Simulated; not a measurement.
water (H2O), singlet, at a GFN2-xTB geometry.

The program was given this input:
Input:
```yaml
crystal:
  periodic: [false, false, false]
  atoms:
    - {symbol: O, position_ang: [0.00956971, 0.00206403, 0.11338892]}
    - {symbol: H, position_ang: [-0.05579359, 0.76362201, -0.46612807]}
    - {symbol: H, position_ang: [-0.02076411, -0.78013425, -0.44098332]}
basis:
  gaussian:
    orbitals: def2-TZVP
magnetization: {spin_polarized: false}
correlation: {method: mp2}
```

**Question.** What is the computed total energy (unnamed code with MP2/def2-TZVP)?

**Answer.** -76.3129 Eh

**Question.** Estimate the MP2 correlation energy that MP2/def2-TZVP returns for this input.

**Answer.** -0.2540 Eh

**Question.** Give the number of basis functions at the level MP2/def2-TZVP.

**Answer.** 43
